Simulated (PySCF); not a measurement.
B(F)(OH)(SH) (BFH2OS), SMILES B(F)(S)O. Atoms are numbered in the order given.

```xyz
6

B     -0.0144     0.4518     0.0000
F     -1.1830     1.1013     0.0000
O      1.1507     1.1366     0.0000
H      1.0222     2.0955     0.0000
S     -0.0502    -1.3661     0.0000
H      1.2947    -1.5011     0.0000
```

Geometry optimised at B3LYP-D3(BJ)/def2-SVP. Other conformers were not sampled.

All values below come from CAM-B3LYP/def2-TZVPD in PySCF.

Mulliken values depend strongly on the basis, most of all with diffuse functions as here. ESP charges are fitted to the potential on shells at 1.4 to 2.0 van der Waals radii. Atomic charges (e):

```tsv
atom	ESP fit	IAO	Mulliken	meta-Löwdin
B1	0.45	0.51	0.52	0.47
F2	-0.21	-0.34	-0.27	-0.32
O3	-0.62	-0.56	-0.38	-0.52
H4	0.44	0.38	0.31	0.36
S5	-0.26	-0.10	-0.33	-0.10
H6	0.20	0.11	0.15	0.11
```
